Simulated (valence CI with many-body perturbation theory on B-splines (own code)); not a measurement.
# Valence orbitals of Ac³⁹⁺

Calculated by configuration interaction combined with many-body perturbation theory (CI+MBPT): four valence electrons over a frozen Dirac-Fock core [Kr] 4d10, a basis of 7 s, 7 p, 7 d, 7 f, 4 g, 2 h functions for each j, with the one-electron correlation potential Σ1 (screened to all orders), the two-electron term Σ2, the three-electron term Σ3, Breit, model QED; selected single and double excitations, second order for the rest, scaled by the run's own slope (own B-spline code, finite nucleus).

No measured spectrum was set against this ion. As an estimate, large intervals hold to a few tenths of a per cent, small ones and those within an open d or f shell to about a per cent. Excitations out of the core, of the other parity, are not computed and may begin above about 231 eV (a cautious bound); beyond it only levels of the ground parity were kept, without lifetimes.

These are the spectroscopic orbitals of the CI (the correlating ones are not listed), shaped by the core and the other valence electrons. h is the expectation value of the core's Dirac-Fock operator, without the valence repulsion; Σ1 is computed up to l = 3 at one energy for each symmetry, that of its lowest orbital but kept below the first core excitation, so for empty shells it is not the orbital's own correlation shift; Breit and QED include the response of the core.

| Orbital | h (hartree) | Σ1 (cm⁻¹) | Breit (cm⁻¹) | QED (cm⁻¹) | ⟨r⟩ (bohr) |
| --- | --- | --- | --- | --- | --- |
| 5s1/2 | -57.529 | -21091 | 9230 | 7239 | 0.5861 |
| 6s1/2 | -36.564 | -7178 | 4490 | 3562 | 0.9240 |
| 7s1/2 | -25.37 | -3577 | 2559 | 2070 | 1.332 |
| 5p1/2 | -54.961 | -19920 | 13888 | 632 | 0.5959 |
| 6p1/2 | -35.233 | -7248 | 7170 | 333 | 0.9373 |
| 7p1/2 | -24.579 | -3654 | 4093 | 195 | 1.355 |
| 5p3/2 | -51.705 | -15650 | 7222 | 1058 | 0.6364 |
| 6p3/2 | -33.568 | -6241 | 3840 | 568 | 0.9855 |
| 7p3/2 | -23.607 | -3255 | 2533 | 336 | 1.412 |
| 5d3/2 | -47.722 | -15571 | 5476 | -377 | 0.6475 |
| 6d3/2 | -31.446 | -6505 | 3031 | -201 | 1.010 |
| 7d3/2 | -22.342 | -3468 | 1822 | -119 | 1.451 |
| 5d5/2 | -47.058 | -14672 | 3517 | -87.4 | 0.6579 |
| 6d5/2 | -31.096 | -6191 | 1927 | -43.0 | 1.023 |
| 7d5/2 | -22.134 | -3312 | 1180 | -24.2 | 1.466 |
| 4f5/2 | -71.653 | -32544 | 3705 | -1209 | 0.3213 |
| 5f5/2 | -42.439 | -15183 | 1739 | -371 | 0.6553 |
| 4f7/2 | -71.18 | -31497 | 268 | -857 | 0.3248 |
| 5f7/2 | -42.256 | -14809 | 474 | -248 | 0.6588 |
| 5g7/2 | -38.309 |  | -142 | -132 | 0.6334 |
| 5g9/2 | -38.264 |  | -564 | -90.4 | 0.6348 |

Among the shells of the start configuration 4f4, Σ1 is largest in size for 4f5/2, where it is 0.21 % of h.

Lowest root of each symmetry, sizes in configuration state functions:

| J | Parity | Roots | Reference | Variational | Second order | Change by selected CI (cm⁻¹) | Change by second order (cm⁻¹) |
| --- | --- | --- | --- | --- | --- | --- | --- |
| 0 | even | 7 | 30 | 8081 | 34120 | -9601 | -3 |
| 1 | even | 10 | 72 | 20861 | 73440 | -6465 | -1 |
| 2 | even | 22 | 116 | 31006 | 97962 | -7634 | -2 |
| 3 | even | 18 | 126 | 30040 | 163630 | -6798 | -7 |
| 4 | even | 24 | 137 | 29758 | 146187 | -5915 | -8 |
| 5 | even | 18 | 120 | 28755 | 125713 | -5211 | -5 |
| 6 | even | 16 | 100 | 27445 | 68153 | -5414 | -3 |
| 7 | even | 10 | 70 | 24036 | 99028 | -5530 | -1 |
| 8 | even | 9 | 49 | 17760 | 43835 | -5635 | -1 |
| 9 | even | 3 | 26 | 11255 | 49095 | -5506 | -2 |
| 10 | even | 3 | 14 | 7965 | 25584 | -5719 | -1 |
| 0 | odd | 2 | 22 | 5894 | 25607 | -8534 | -5 |
| 1 | odd | 8 | 61 | 19335 | 112107 | -8027 | -7 |
| 2 | odd | 13 | 87 | 28396 | 170125 | -8392 | -7 |
| 3 | odd | 14 | 99 | 31983 | 184877 | -8833 | -12 |
| 4 | odd | 14 | 98 | 31994 | 219586 | -6783 | -9 |
| 5 | odd | 12 | 86 | 31822 | 205058 | -7459 | -7 |
| 6 | odd | 8 | 66 | 26086 | 160063 | -6984 | -7 |
| 7 | odd | 6 | 44 | 20847 | 111894 | -7079 | -7 |
| 8 | odd | 4 | 25 | 14746 | 93343 | -7195 | -7 |
| 9 | odd | 1 | 12 | 7408 | 31147 | -7426 | -7 |

Timing: the run behind this took 2.8 min on one thread of Intel Xeon at 2.3 GHz. The host was shared with other jobs.
